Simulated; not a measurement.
The numbers below are computed, except where a source is named.
Task: Numerical settings for neutral mendelevium, [Rn] 5f13 7s2. Level of theory: Dirac Kohn-Sham, PBE, spin-unpolarised, spherical densities, point nucleus; open shells fill j = l - 1/2 first (a radial shooting solver on a logarithmic mesh with Libxc functionals). The defaults (mesh step 0.008 in ln r, mesh end at 40 bohr or more with all orbitals vanishing there, Anderson mixing 0.5 over 9 steps, residual threshold near 1e-9 with the energy settled to 1e-9 hartree or 1e-11 of itself, here a cap of 63 iterations) give E = -35858.070 hartree and 7s1/2 at -4.106 eV in 16 iterations. Run on one thread of a shared host, so times are rough (Arm Neoverse N1): 0.31 s of CPU time, 0.31 s wall, 16 iterations on 2728 mesh points. One setting is changed at a time: mesh step in ln r 0.03; mesh step in ln r 0.005; mesh step in ln r 0.003; mesh end (bohr) 8; mesh end (bohr) 12; residual threshold 1e-13; residual threshold 0.1; mixing 0.2; linear mixing, mixing 0.2; linear mixing, mixing 0.05; mixing history 2; iteration cap 8. Which runs fail to converge, and which converge to a wrong energy?

Result: Not converged within the cap: linear mixing, mixing 0.2; linear mixing, mixing 0.05; iteration cap 8. Settings that end as converged yet miss the energy by more than 1 mhartree: mesh end (bohr) 8 (+0.0112 hartree).
